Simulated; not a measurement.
Someone proposes this structure and relaxes it. CH3AlO, drawn as O[CH2][Al].

```xyz
6

C     -0.2293    -0.2701    -0.0039
O      1.0720     0.0371    -0.4186
Al    -1.4524     1.2760    -0.3393
H     -0.5997    -1.1367    -0.5892
H     -0.2458    -0.5407     1.0753
H      1.4552     0.6343     0.2757
```
Charge 0, spin multiplicity 1.

Method: PBE/def2-TZVP, restricted.

After 14 energy evaluations the energy has fallen by 37.13 kJ/mol and it rearranges. Against the intended bonding: Newly counted as bonds: O2–Al3 (2.81 → 2.08 Å). The end point (C1): minimum.

Final geometry:
Bonds (Å): C1–O2 1.516, C1–Al3 2.035, C1–H4 1.097, C1–H5 1.099, O2–Al3 2.083, O2–H6 0.972; angles (°): O2–C1–Al3 70.1, O2–C1–H4 107.3, O2–C1–H5 109.8, Al3–C1–H4 128.2, Al3–C1–H5 119.2, H4–C1–H5 110.3, C1–O2–Al3 66.7, C1–O2–H6 111.5, Al3–O2–H6 125.1, C1–Al3–O2 43.2.

Another start of this set ends 193.3 kJ/mol lower at this level (C[O][Al]; C3v). Bonds are judged by distance (1.2 times the sum of covalent radii, 1.32 for bridging hydrogen, 1.5 where pieces are held stiffly; atoms across a flat four-ring of two O, N, S or halogen bridges, and doubly bridged s-block atoms, are not joined).
